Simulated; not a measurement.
Ds I, 110 electrons, occupied as [Rn] 5f14 6d9 7s1 (a chosen configuration; the ground configuration is not known). All-electron calculation, scalar-relativistic Kohn-Sham, LDA (Slater exchange, Perdew-Wang correlation), spin-polarised, spherical densities, finite nucleus; open shells are filled with parallel spins first (spin-orbit coupling, left out, can overturn this in heavy ions); Fermi nuclear charge, rms radius 6.05 fm (estimated from 0.836 A^(1/3) + 0.57 fm); hard spherical wall at 3 bohr. Program: a radial shooting solver on a logarithmic mesh with Libxc functionals.

Normalised radial functions P(r) = r R(r), r in bohr:

r,5f up,7s up
0.001397,0.0000,0.0820
0.002118,0.0000,0.0932
0.00321,0.0000,0.0976
0.004906,0.0000,0.0874
0.007436,0.0002,0.0530
0.01127,0.0008,-0.0113
0.01723,0.0034,-0.0940
0.02611,0.0135,-0.1382
0.03958,0.0483,-0.0639
0.06048,0.1523,0.1250
0.09169,0.3754,0.1689
0.139,0.6606,-0.1234
0.2124,0.6394,-0.2111
0.3219,-0.0878,0.2701
0.488,-1.0494,0.1429
0.7457,-1.2149,-0.5237
1.13,-0.6693,-0.0377
1.714,-0.2038,0.8934
2.619,-0.0264,0.5010

5f up: eigenvalue -36.259 eV, 1 radial node at r = 0.310 bohr, <r> = 0.759 bohr, 90 % of the charge inside 1.16 bohr. 7s up: eigenvalue 15.681 eV, 6 radial nodes at r = 0.0106, 0.0462, 0.120, 0.260, 0.529, 1.15 bohr, <r> = 1.85 bohr, 90 % of the charge inside 2.44 bohr.

Timing: the calculation behind this needed 0.25 s on one thread (processor not recorded).
